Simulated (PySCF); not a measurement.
Al(Me)2(SMe) (C₃H₉AlS), SMILES C[S][Al]([CH3])[CH3].

Geometry: PBE-D3(BJ)/def2-SVP. The structure was generated by enumeration; whether it is a known compound was not checked. Other conformers were not sampled.

Vertical ionisation energy (IE) and electron affinity (EA) in eV. Rows of orbital energies are one-electron estimates. Where ΔSCF, EOM or ADC give a negative EA the extra electron is unbound and the value depends on the basis.

```
level                                          IE    EA
-------------------------------------------  ----  ----
−ε(HOMO), −ε(LUMO), B3LYP/def2-TZVP (PySCF)  6.61  0.59
−ε(HOMO), −ε(LUMO), PBE/def2-TZVP (PySCF)    5.69  1.15
```
